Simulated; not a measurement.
All-electron atom: Dy XVII in [Kr] 4d9.5 4f4 5s0.5 (fractional occupations, a model configuration). All-electron calculation, scalar-relativistic Kohn-Sham, PW91, spin-unpolarised, spherical densities, finite nucleus; Fermi nuclear charge, rms radius 5.2218 fm. Program: a radial shooting solver on a logarithmic mesh with Libxc functionals.

Normalised radial functions P(r) = r R(r), r in bohr:

```
   r/bohr * 5p (the largest magnitude, 1.16, reaches the edge; | marks zero)
0.0007593                             *
0.0008769                             *
 0.001005                             *
  0.00116                             *
 0.001329                             *
 0.001535                             *
 0.001759                             *
 0.002031                             *
 0.002327                             *
 0.002688                             *
 0.003079                             *
 0.003556                             *
 0.004074                             *
 0.004705                             |*
 0.005434                             |*
 0.006225                             |*
  0.00719                             |*
 0.008237                             |*
 0.009513                             | *
   0.0109                             | *
  0.01259                             | *
  0.01442                             |  *
  0.01665                             |   *
  0.01908                             |   *
  0.02204                             |    *
  0.02525                             |     *
  0.02916                             |     *
  0.03367                             |      *
  0.03858                             |       *
  0.04455                             |       *
  0.05104                             |       *
  0.05895                             |      *
  0.06753                             |    *
  0.07799                             |  *
  0.08936                             *
   0.1032                          *  |
   0.1182                       *     |
   0.1365                    *        |
   0.1577                  *          |
   0.1807                  *          |
   0.2086                    *        |
    0.239                         *   |
   0.2761                             | *
   0.3163                             |       *
   0.3653                             |             *
   0.4185                             |               *
   0.4833                             |              *
   0.5537                             |        *
   0.6395                            *|
   0.7326                  *          |
   0.8461         *                   |
   0.9771   *                         |
    1.119  *                          |
    1.293     *                       |
    1.481           *                 |
    1.711                  *          |
     1.96                       *     |
    2.263                          *  |
    2.593                            *|
    2.995                             *
    3.431                             *
    3.963                             *
     4.54                             *
    5.243                             *
```

5p (empty): eigenvalue -297.46 eV, 3 radial nodes at r = 0.0908, 0.264, 0.635 bohr, <r> = 1.11 bohr, 90 % of the charge inside 1.55 bohr.

Time and hardware: the run behind this took 0.16 s (wall time) on one thread of Arm Neoverse N1. The host was shared, so the time is rough.
